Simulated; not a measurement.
Problem. All-electron calculation, scalar-relativistic Kohn-Sham, PBE, spin-polarised, spherical densities, finite nucleus; open shells are filled with parallel spins first (spin-orbit coupling, left out, can overturn this in heavy ions); Fermi nuclear charge, rms radius of each element as measured or else 0.836 A^(1/3) + 0.57 fm. Program: a radial shooting solver on a logarithmic mesh with Libxc functionals. Response by self-consistent Sternheimer equations with the Hartree and adiabatic LDA kernel, the relativistic mass of each level held fixed and spin-orbit coupling left out. For heavy and open-shell atoms this level of theory can miss by tens of per cent. Estimate the static dipole polarisabilities of Dy ([Xe] 4f10 6s2) and Ni+ ([Ar] 3d9) and the C6 coefficients of the three pairs.

Solution. alpha = 155.3 and 9.612 bohr^3; C6 = 2306 (Dy-Dy), 231.1 (Dy-Ni+), 33.66 (Ni+-Ni+) hartree bohr^6.

Time and hardware: of two timed runs behind this, the shorter took 0.64 s of wall time and the longer 1.6 s, on one thread (processor not recorded).
